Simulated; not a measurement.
A set of 12 reactions (redistribution), with CCSD(T)/CBS values in kJ/mol:

```
                                                                                                                        reaction      ΔE
                                                             `[SH][Al]([SH])[Cl]` + `N[Si]N` → `[NH2][Al]([SH])[SH]` + `N[Si]Cl`    29.8
                                                   `F[CH]([SiH3])[ZnH]` + `C=C(C)[SiH3]` → `C=C([SiH3])[SiH3]` + `C[CH](F)[ZnH]`   -11.2
`[OH][Ga]([F])[Cl]` + `C[B-]1(O)OC(C(F)(F)F)=CC(C(F)(F)F)=[O+]1` → `FC(F)(F)C1=CC(C(F)(F)F)=[O+][Ga-]([F])([Cl])[O]1` + `CB(O)O`  -121.0
                                                          `[SiH3]N[SiH2][SeH]` + `O[SiH2]F` → `[SiH3]N[SiH3]` + `O[SiH](F)[SeH]`     4.8
                                                            `CO[Si](Cl)(Cl)Cl` + `C[BH][GeH3]` → `Cl[Si](Cl)(Cl)[GeH3]` + `CBOC`   -64.2
                                                                                     `O[SiH2]CS` + `OBCF` → `FC[SiH2]CS` + `OBO`   -25.2
                                                                          `COB(N)O` + `FC[NH][AlH2]` → `NB(O)NCF` + `C[O][AlH2]`    -3.2
                             `[OH][Ga]([Cl])[O][SiH3]` + `[OH][In]([OH])[SH]` → `[OH][Ga]([SH])[Cl]` + `[OH][In]([OH])[O][SiH3]`    26.4
                                                     `C[O][GeH]([F])[Cl]` + `[AlH2][SiH3]` → `C[O][GeH]([F])[AlH2]` + `[SiH3]Cl`   -39.6
                                                               `B[SiH](F)S` + `[SiH3]N[SiH2]S` → `F[SiH](S)S` + `B[SiH2]N[SiH3]`    14.4
                                  `O[Si](O)(Cl)N[SiH2]Cl` + `F[SiH](Cl)[GeH3]` → `O[Si](O)(Cl)[SiH](F)Cl` + `Cl[SiH2][NH][GeH3]`    95.7
                                                   `[PH2][SnH2][SH]` + `[BH2][GeH2][OH]` → `[OH][SnH2][SH]` + `[BH2][GeH2][PH2]`     6.5
```

Isolated molecules relaxed with PBE0-D4/def2-TZVP; ΔE leaves out vibrations. CCSD(T)/CBS is the MP2 limit (def2-TZVPP, def2-QZVPP) plus CCSD(T) − MP2 in def2-TZVPP, frozen cores. This one scheme is used for every species. DFT in def2-TZVPP. B3LYP here is the variant with VWN-RPA as its local correlation; programs differ in this. def2 core potentials past Kr. For Ga, Ge, In, Se, Sn outer-core shells are correlated without core-valence functions, which leaves a few kJ/mol of doubt a bond. Scalar relativity is left out up to krypton. One conformer a species, not always the lowest. Close contacts that the SMILES don't draw, and that count in the energies: S···B 2.08 Å in `B[SiH](F)S`.

(1) Give the mean, mean absolute and largest difference (level minus CCSD(T)/CBS, kJ/mol) for: PBE-D4, PBE0-D4, B3LYP-D4, ωB97X-V, ωB97M-V, r2SCAN, B3LYP, SCS-MP2/def2-TZVPP, CCSD/def2-TZVPP, CCSD(T)/def2-TZVPP, HF/def2-QZVPP, SCS-MP2/def2-QZVPP, HF/CBS(def2), MP2/CBS(def2). (Estimate.)

The largest T1 diagnostic in the set is 0.016, for `[OH][In]([OH])[O][SiH3]` (customary mark 0.02).

CCSD(T)/CBS is a level of theory with its own doubt, and the functionals carry their triple-zeta basis error, so these figures describe this set and don't rank the functionals.

## Answers

(1) The program gave:
```
             level  mean  mean absolute  largest
            PBE-D4   0.4            7.7     27.9
           PBE0-D4   1.1            4.4     16.9
          B3LYP-D4  -1.6            3.0     -7.5
           ωB97X-V   0.1            1.9      3.9
           ωB97M-V   0.8            2.8      6.8
            r2SCAN   1.3            3.7     15.5
             B3LYP  -2.1            3.5     -9.8
SCS-MP2/def2-TZVPP   0.4            2.0      6.5
   CCSD/def2-TZVPP   0.4            2.9     -7.9
CCSD(T)/def2-TZVPP   0.9            1.7      7.2
     HF/def2-QZVPP  -3.8           11.8    -52.6
SCS-MP2/def2-QZVPP  -0.1            2.2     -4.1
      HF/CBS(def2)  -3.8           11.8    -52.7
     MP2/CBS(def2)   1.1            2.5      7.6
```

Wall times of runs on species here (5 to 21 atoms): PBE-D4/def2-TZVPP single point (48 runs), 0.85 to 4 s each on 2 to 11 threads, plus one NVIDIA H100 GPU for 4 of the runs; B3LYP-D4/def2-TZVPP single point (48 runs), 1.1 to 9 s each on 2 to 11 threads, plus one NVIDIA H100 GPU for 4 of the runs; B97M-V/def2-TZVPP single point (38 runs), 2.8 to 14 s each on 2 to 11 threads, plus one NVIDIA H100 GPU for 2 of the runs; CCSD(T)/def2-QZVPP single point (8 runs), 3.9 s to 6.5 min each on 2 threads, plus one NVIDIA H100 GPU for 6 of the runs; PBE0-D4/def2-TZVP relaxation (47 runs), 5.5 s to 1.7 min each on 2 to 11 threads, plus one NVIDIA H100 GPU for 5 of the runs; PBE0-D4/def2-TZVP vibrational analysis (36 runs), 13 s to 3.6 min each on 2 to 4 threads. They ran on various AMD EPYC, Arm Neoverse and Intel Xeon processors (where recorded). Some hosts and some GPUs were shared, so the times are rough. The program was a development build.
